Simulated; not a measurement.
Species: C₃H₂F₄ (charge 0, singlet). 
Geometry from a B3LYP-D3(BJ)/def2-TZVP optimisation:
```xyz
9

C      1.8358     0.7748    -0.3567
C      0.8867    -0.1272    -0.2203
F      1.1013    -1.4392    -0.3963
C     -0.5516     0.1397     0.1428
F     -0.7729     1.4505     0.3203
F     -0.8889    -0.4962     1.2785
F     -1.3818    -0.2951    -0.8212
H      1.6153     1.8191    -0.2050
H      2.8402     0.4775    -0.6210
```
Charge 0, spin multiplicity 1.

Property: vertical triplet-singlet gap (E(triplet) - E(singlet); each state is the SCF solution reached for its spin), in kJ/mol. Valence correlation only, unless marked. Open shells are spin-unrestricted. Spin-orbit coupling is left out. Non-relativistic. CBS(X,Y): correlation extrapolated as X^-3; Hartree-Fock from the larger set. The bracket is a focal-point correction in the basis named.

| level | program | vertical triplet-singlet gap (kJ/mol) |
|---|---|---|
| B3LYP/def2-TZVPD | unnamed code | (withheld) |
| SCS-MP2/aug-cc-pVDZ | unnamed code | 463.6 |
| CCSD/aug-cc-pVTZ | unnamed code | 435.3 |
| RI-MP2/CBS(aug-cc-pVTZ,aug-cc-pVQZ)+[CCSD(T)-MP2]/aug-cc-pVTZ | unnamed code | (withheld) |

Question: Complete the blanks.

Answer: 
- B3LYP/def2-TZVPD, vertical triplet-singlet gap (kJ/mol): 426.1
- RI-MP2/CBS(aug-cc-pVTZ,aug-cc-pVQZ)+[CCSD(T)-MP2]/aug-cc-pVTZ, vertical triplet-singlet gap (kJ/mol): 450.9
